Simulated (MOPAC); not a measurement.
MOPAC input (AM1):

```
AM1 FORCE THERMO(298,298) PRECISE LET CHARGE=1 GEO-OK AUX(PRECISION=9) THREADS=1
HBF

B     0.00000000 1   -0.00000000 1   -0.66552902 1
F    -0.00000000 1    0.00000000 1    0.58242409 1
H    -0.00000000 1    0.00000000 1   -1.85549563 1
```

From the last part of the output:

```
     H    3   5.234207   0.321704   5.280294

          HEAT OF FORMATION =     130.781342 KCALS/MOLE

          ZERO POINT ENERGY       9.442 KCAL/MOL

           NORMAL COORDINATE ANALYSIS (Total motion = 1 Angstrom)

   Root No.       1         2         3         4

                 1 Pi      1 Pi      1 Sig     2 Sig

                 740.5     740.5    1955.1    3168.4

   x  B    1   -0.0000    0.0000    0.2963   -0.1154
   y  B    1   -0.1477   -0.0019    0.0000   -0.0000
   z  B    1    0.0019   -0.1477    0.0000    0.0000
   x  F    2    0.0000   -0.0000   -0.1956    0.0198
   y  F    2    0.0410    0.0005   -0.0000    0.0000
   z  F    2   -0.0005    0.0410   -0.0000   -0.0000
   x  H    3    0.0000   -0.0000    0.5081    0.8649
   y  H    3    0.8111    0.0105   -0.0000    0.0000
   z  H    3   -0.0105    0.8111    0.0000    0.0000

           MASS-WEIGHTED COORDINATE ANALYSIS (NORMAL COORDINATES)

   Root No.       1         2         3         4

                 1 Pi      1 Pi      1 Sig     2 Sig

                 740.5     740.5    1955.1    3168.4

   x  B    1   -0.0000    0.0000    0.7002   -0.3987
   y  B    1   -0.5034   -0.0065    0.0000   -0.0000
   z  B    1    0.0065   -0.5034    0.0000    0.0000
   x  F    2    0.0000   -0.0000   -0.6126    0.0905
   y  F    2    0.1853    0.0024   -0.0000    0.0000
   z  F    2   -0.0024    0.1853   -0.0000   -0.0000
   x  H    3    0.0000   -0.0000    0.3667    0.9126
   y  H    3    0.8439    0.0110   -0.0000    0.0000
   z  H    3   -0.0110    0.8439    0.0000    0.0000

          DESCRIPTION OF VIBRATIONS

 VIBRATION          2    1Pi         ATOM PAIR     ENERGY CONTRIBUTION    RADIAL
 FREQUENCY           740.50         B 1 -- H 3         +91.8% ( 96.6%)      0.0%
 TRANSITION DIPOLE   0.0279         B 1 -- F 2          +8.2% ( 28.8%)      0.0%
 TRAVEL (Ang.)       0.2723
 REDUCED MASS        1.2279
 EFFECTIVE MASS      2.8828
 FORCE CONSTANT      0.3967

 VIBRATION          3    1Sig        ATOM PAIR     ENERGY CONTRIBUTION    RADIAL
 FREQUENCY          1955.08         B 1 -- F 2         +72.4% (102.1%)    100.0%
 TRANSITION DIPOLE   3.4393         B 1 -- H 3         +27.6% ( 63.1%)    100.0%
 TRAVEL (Ang.)       0.0807
 REDUCED MASS        5.2924
 EFFECTIVE MASS     13.2242
 FORCE CONSTANT     11.9187

 VIBRATION          4    2Sig        ATOM PAIR     ENERGY CONTRIBUTION    RADIAL
 FREQUENCY          3168.37         B 1 -- H 3         +93.3% ( 99.2%)    100.0%
 TRANSITION DIPOLE   1.2387         B 1 -- F 2          +6.7% ( 26.6%)    100.0%
 TRAVEL (Ang.)       0.1479
 REDUCED MASS        0.9735
 EFFECTIVE MASS      2.2029
 FORCE CONSTANT      5.7579

      SYMMETRY NUMBER FOR POINT-GROUP C*v =  1

          SYSTEM IS A GROUND STATE

 HBF

          MOLECULE IS LINEAR

          THERE ARE  4 GENUINE VIBRATIONS IN THIS SYSTEM
          THIS THERMODYNAMICS CALCULATION IS LIMITED TO
          MOLECULES WHICH HAVE NO INTERNAL ROTATIONS

                    CALCULATED THERMODYNAMIC PROPERTIES
                                          *
   TEMP. (K)   PARTITION FUNCTION   H.O.F.    ENTHALPY  HEAT CAPACITY ENTROPY
                                   KCAL/MOL   CAL/MOLE    CAL/K/MOL  CAL/K/MOL

 298.00  VIB.     0.1059D+01                   122.4693     1.5203     0.5240
         ROT.     0.1790D+03                   592.1869     1.9872    12.2961
         INT.     0.1895D+03                   714.6561     3.5075    12.8202
         TRA.     0.1654D+27                  1480.4672     4.9680    36.2070
         TOT.                      130.781    2195.1233     8.4755    49.0271

   *: NOTE: HEATS OF FORMATION ARE RELATIVE TO THE
            ELEMENTS IN THEIR STANDARD STATE AT 298K
              (=  Standard Enthalpy of Formation).

            Hvib:  Zero-point energy is not included.
                   frequencies of less than zero cm-1 are not included.
            Hrot = (3/2)RT
            Htra = (3/2)RT + pV = (5/2)RT

            Heat capacity is Cp, not Cv

          For more information, see: HTTP://OpenMOPAC.net/Manual/thermochemistry.html

           FORCE CONSTANT IN CARTESIAN COORDINATES (Millidynes/A)

    ATOM   CHEMICAL       X               Y               Z
   NUMBER   SYMBOL  FORCE CONSTANT  FORCE CONSTANT  FORCE CONSTANT

      1       B       22.098002        0.884679        0.884679
      2       F       16.978348        0.210405        0.210405
      3       H        5.270020        0.231915        0.231915

 **********************
 *                    *
 * JOB ENDED NORMALLY *
 *                    *
 **********************

 == MOPAC DONE ==
```

The dipole moment of an ion depends on the origin.
